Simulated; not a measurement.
Reactions of `N=C[SiH2]CBr`.

Gas-phase electronic energies from the program, PBE0-D4/def2-TZVP geometries. CBS: MP2 limit from def2 TZ/QZ plus the TZ coupled-cluster correction, frozen cores. This one scheme is used for every species. Functionals use def2-TZVPP. def2 core potentials past Kr. For Br, I, Se outer-core shells are correlated without core-valence functions, which leaves a few kJ/mol of doubt a bond. Scalar relativity is left out up to krypton. One conformer a species, not always the lowest. Close contacts that the SMILES don't draw, and that count in the energies: Br···Al 2.72 Å in `[OH][AlH][CH2]Br`; Br···Al 2.84 Å in `[NH2][AlH][CH2]Br`; Br···B 2.29 Å in `[SiH3]BCBr`.

```tsv
reaction	ωB97M-V (kcal/mol)	CCSD(T)/CBS(def2) (kcal/mol)
`N=C[SiH2]CBr` + `[OH][AlH2]` → `[OH][AlH][CH2]Br` + `N=C[SiH3]`	-2.5	-2.5
`N=C[SiH2]CBr` + `[NH2][AlH][SeH]` → `N=C[SiH2][SeH]` + `[NH2][AlH][CH2]Br`	11.6	12.2
`N=C[SiH2]CBr` + `CBO` → `OBCCBr` + `N=C[SiH3]`	9.6	9.1
`N=C[SiH2]CBr` + `BOCF` → `B[SiH2]CBr` + `N=COCF`	43.8	44.0
`N=C[SiH2]CBr` + `FI` → `N=C[SiH2]F` + `BrCI`	-53.9	-56.6
`N=C[SiH2]CBr` + `OB[SiH3]` → `N=C[SiH2]O` + `[SiH3]BCBr`	2.5	1.5
`N=C[SiH2]CBr` + `N[SiH3]` → `N=C[SiH2][SiH2]N` + `CBr`	-1.9	-2.4
```

Largest T1 diagnostic: 0.014, for `OB[SiH3]`.

Wall-clock times of runs on species here (2 to 13 atoms): PBE0-D4/def2-TZVPP single point (21 runs), 0.6 to 6 s each; CCSD(T)/def2-TZVPP single point (21 runs), 2.9 s to 7.9 min each. They ran on 2 to 4 threads of various AMD EPYC and Arm Neoverse processors (where recorded). Some hosts were shared with other jobs. The program was a development build.
